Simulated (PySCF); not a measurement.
## Atomic charges against the basis set

Compound: C2H5GeN.
Numbering: `[CH3:1][GeH2:2][C:3]#[N:4]` (hydrogens: H5, H6, H7 on C1; H8, H9 on Ge2)

PBE0 throughout (PySCF), one geometry, spherical d and f functions. Isolated species at its PBE0-D3(BJ)/def2-SVP geometry, gas phase. The calculation is non-relativistic, for germanium too. Atoms taken as equivalent share a column and are averaged.

Mulliken charges (e):

```json
{"basis": "STO-3G", "functions": "38", "C1": "-0.367", "Ge2": "+0.534", "C3": "-0.109", "N4": "-0.207", "H5/H6/H7": "+0.089", "H8/H9": "-0.059"}
{"basis": "pcSseg-0", "functions": "62", "C1": "-1.126", "Ge2": "+0.878", "C3": "-0.209", "N4": "-0.386", "H5/H6/H7": "+0.276", "H8/H9": "+0.007"}
{"basis": "6-31G", "functions": "64", "C1": "-0.758", "Ge2": "+0.551", "C3": "-0.040", "N4": "-0.294", "H5/H6/H7": "+0.211", "H8/H9": "-0.045"}
{"basis": "6-31G*", "functions": "84", "C1": "-0.656", "Ge2": "+0.049", "C3": "+0.140", "N4": "-0.271", "H5/H6/H7": "+0.213", "H8/H9": "+0.050"}
{"basis": "cc-pVDZ", "functions": "94", "C1": "-0.275", "Ge2": "+0.371", "C3": "-0.177", "N4": "-0.116", "H5/H6/H7": "+0.083", "H8/H9": "-0.026"}
{"basis": "def2-SVP", "functions": "99", "C1": "-0.310", "Ge2": "+0.407", "C3": "-0.229", "N4": "-0.062", "H5/H6/H7": "+0.091", "H8/H9": "-0.040"}
{"basis": "aug-cc-pVDZ", "functions": "150", "C1": "+0.356", "Ge2": "+0.377", "C3": "-0.122", "N4": "-0.328", "H5/H6/H7": "-0.208", "H8/H9": "+0.171"}
{"basis": "def2-TZVP", "functions": "171", "C1": "-0.487", "Ge2": "+0.172", "C3": "-0.189", "N4": "-0.044", "H5/H6/H7": "+0.159", "H8/H9": "+0.036"}
{"basis": "cc-pVTZ", "functions": "203", "C1": "-0.384", "Ge2": "+0.453", "C3": "-0.219", "N4": "-0.077", "H5/H6/H7": "+0.115", "H8/H9": "-0.058"}
```

IAO charges (e):

| basis | functions | C1 | Ge2 | C3 | N4 | H5/H6/H7 | H8/H9 |
| --- | --- | --- | --- | --- | --- | --- | --- |
| STO-3G | 38 | -0.657 | +0.817 | -0.205 | -0.159 | +0.143 | -0.112 |
| pcSseg-0 | 62 | -0.685 | +0.604 | -0.133 | -0.193 | +0.171 | -0.053 |
| 6-31G | 64 | -0.684 | +0.611 | -0.133 | -0.193 | +0.172 | -0.058 |
| 6-31G* | 84 | -0.660 | +0.621 | -0.128 | -0.202 | +0.164 | -0.062 |
| cc-pVDZ | 94 | -0.665 | +0.649 | -0.138 | -0.195 | +0.164 | -0.071 |
| def2-SVP | 99 | -0.656 | +0.654 | -0.136 | -0.194 | +0.160 | -0.074 |
| aug-cc-pVDZ | 150 | -0.677 | +0.651 | -0.127 | -0.211 | +0.167 | -0.069 |
| def2-TZVP | 171 | -0.685 | +0.668 | -0.132 | -0.209 | +0.169 | -0.074 |
| cc-pVTZ | 203 | -0.687 | +0.667 | -0.134 | -0.206 | +0.169 | -0.074 |

Hirshfeld charges (e):

```json
{"basis": "STO-3G", "functions": "38", "C1": "-0.101", "Ge2": "+0.381", "C3": "-0.067", "N4": "-0.183", "H5/H6/H7": "+0.022", "H8/H9": "-0.047"}
{"basis": "pcSseg-0", "functions": "62", "C1": "-0.180", "Ge2": "+0.416", "C3": "-0.062", "N4": "-0.196", "H5/H6/H7": "+0.045", "H8/H9": "-0.056"}
{"basis": "6-31G", "functions": "64", "C1": "-0.179", "Ge2": "+0.390", "C3": "-0.060", "N4": "-0.195", "H5/H6/H7": "+0.053", "H8/H9": "-0.057"}
{"basis": "6-31G*", "functions": "84", "C1": "-0.170", "Ge2": "+0.350", "C3": "-0.041", "N4": "-0.207", "H5/H6/H7": "+0.054", "H8/H9": "-0.047"}
{"basis": "cc-pVDZ", "functions": "94", "C1": "-0.183", "Ge2": "+0.389", "C3": "-0.051", "N4": "-0.198", "H5/H6/H7": "+0.052", "H8/H9": "-0.056"}
{"basis": "def2-SVP", "functions": "99", "C1": "-0.186", "Ge2": "+0.388", "C3": "-0.044", "N4": "-0.203", "H5/H6/H7": "+0.052", "H8/H9": "-0.056"}
{"basis": "aug-cc-pVDZ", "functions": "150", "C1": "-0.199", "Ge2": "+0.404", "C3": "-0.048", "N4": "-0.215", "H5/H6/H7": "+0.054", "H8/H9": "-0.052"}
{"basis": "def2-TZVP", "functions": "171", "C1": "-0.192", "Ge2": "+0.396", "C3": "-0.046", "N4": "-0.216", "H5/H6/H7": "+0.053", "H8/H9": "-0.051"}
{"basis": "cc-pVTZ", "functions": "203", "C1": "-0.196", "Ge2": "+0.400", "C3": "-0.047", "N4": "-0.210", "H5/H6/H7": "+0.054", "H8/H9": "-0.055"}
```

Some averages cover members that differ in this geometry, most widely: H5/H6/H7, Mulliken in aug-cc-pVDZ -0.264 to -0.180 e.

Which scheme is steadiest as the basis changes?

Largest range over the bases for any column: Hirshfeld 0.10 e, IAO 0.21 e, Mulliken 1.48 e. Hirshfeld charges move least and Mulliken charges most, counted in e. Without the minimal STO-3G basis the ranges are Hirshfeld 0.07, IAO 0.06, Mulliken 1.48 e.

How much do the charges still move between the two largest bases, def2-TZVP and cc-pVTZ?

At most, over all atoms: Mulliken 0.281 e, IAO 0.003 e, Hirshfeld 0.006 e.

What do the same runs give for the total energy, the frontier levels and the dipole moment?

```json
{"basis": "STO-3G", "energy (Eh)": "-2185.0165", "HOMO (eV)": "-6.73", "LUMO (eV)": "4.24", "μ (D)": "3.68"}
{"basis": "pcSseg-0", "energy (Eh)": "-2207.8483", "HOMO (eV)": "-9.62", "LUMO (eV)": "-0.11", "μ (D)": "4.25"}
{"basis": "6-31G", "energy (Eh)": "-2210.1421", "HOMO (eV)": "-9.29", "LUMO (eV)": "0.06", "μ (D)": "4.20"}
{"basis": "6-31G*", "energy (Eh)": "-2210.2461", "HOMO (eV)": "-9.12", "LUMO (eV)": "0.08", "μ (D)": "4.22"}
{"basis": "cc-pVDZ", "energy (Eh)": "-2210.5105", "HOMO (eV)": "-9.17", "LUMO (eV)": "0.05", "μ (D)": "4.11"}
{"basis": "def2-SVP", "energy (Eh)": "-2210.1748", "HOMO (eV)": "-9.27", "LUMO (eV)": "-0.03", "μ (D)": "4.13"}
{"basis": "aug-cc-pVDZ", "energy (Eh)": "-2210.5197", "HOMO (eV)": "-9.32", "LUMO (eV)": "-0.60", "μ (D)": "4.36"}
{"basis": "def2-TZVP", "energy (Eh)": "-2210.5873", "HOMO (eV)": "-9.32", "LUMO (eV)": "-0.27", "μ (D)": "4.31"}
{"basis": "cc-pVTZ", "energy (Eh)": "-2210.6217", "HOMO (eV)": "-9.29", "LUMO (eV)": "-0.24", "μ (D)": "4.27"}
```

The dipole is fixed by the density alone, so its range of 0.68 D shows that the density itself changes with the basis, not only its division among atoms.

Time and hardware: 9 timed runs behind this (inputs of 9 atoms) took 2.5 to 17 s of wall time each (median 6.4 s), on one thread of Arm Neoverse V1. For example: PBE0/STO-3G NMR shielding, 2.5 s; PBE0/6-31G NMR shielding, 4.9 s; PBE0/6-31G* NMR shielding, 6.1 s; PBE0/cc-pVDZ NMR shielding, 6.9 s; PBE0/aug-cc-pVDZ NMR shielding, 12 s; PBE0/cc-pVTZ NMR shielding, 17 s. Each time covers all that its run computed. The hosts were shared, so the times are rough.
